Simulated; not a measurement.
The numbers below are computed, except where a source is named.
All-electron atom: the iron ion Fe4+ in [Ne] 3s1.5 3p6 3d4 4s0.5 (fractional occupations, a model configuration). Code: a radial shooting solver on a logarithmic mesh with Libxc functionals. Model: Dirac Kohn-Sham, OLYP, spin-unpolarised, spherical densities, finite nucleus; open shells fill j = l - 1/2 first; Fermi nuclear charge, rms radius 3.7377 fm.

Radial electron density D(r) = 4 pi r^2 rho(r):

```
   r/bohr * D(r) (the largest magnitude, 34.9, reaches the edge; | marks zero)
 0.003731 |  *
  0.00424 |   *
 0.004858 |    *
 0.005521 |     *
 0.006275 |      *
  0.00719 |        *
 0.008171 |          *
 0.009362 |            *
  0.01064 |               *
  0.01209 |                  *
  0.01385 |                      *
  0.01575 |                          *
   0.0179 |                              *
   0.0205 |                                  *
   0.0233 |                                      *
   0.0267 |                                          *
  0.03035 |                                             *
  0.03449 |                                                *
  0.03951 |                                                 *
  0.04491 |                                                *
  0.05145 |                                               *
  0.05848 |                                            *
  0.06646 |                                         *
  0.07614 |                                       *
  0.08654 |                                      *
  0.09836 |                                      *
   0.1127 |                                         *
   0.1281 |                                             *
   0.1467 |                                                  *
   0.1668 |                                                     *
   0.1895 |                                                      *
   0.2172 |                                                    *
   0.2468 |                                              *
   0.2805 |                                      *
   0.3214 |                             *
   0.3653 |                       *
   0.4185 |                   *
   0.4756 |                   *
   0.5406 |                     *
   0.6193 |                       *
   0.7039 |                        *
   0.8064 |                      *
   0.9166 |                  *
    1.042 |             *
    1.193 |        *
    1.356 |     *
    1.542 |  *
    1.766 | *
    2.007 |*
      2.3 |*
    2.614 *
    2.971 *
    3.404 *
    3.869 *
    4.397 *
    5.037 *
    5.725 *
```

D(r) has 3 maxima, at r = 0.0408, 0.187, 0.676 bohr, and minima at 0.0894, 0.446 bohr, inside which lie 2.13, 10.69 electrons.

The run behind this needed 0.11 s on one thread (processor not recorded).
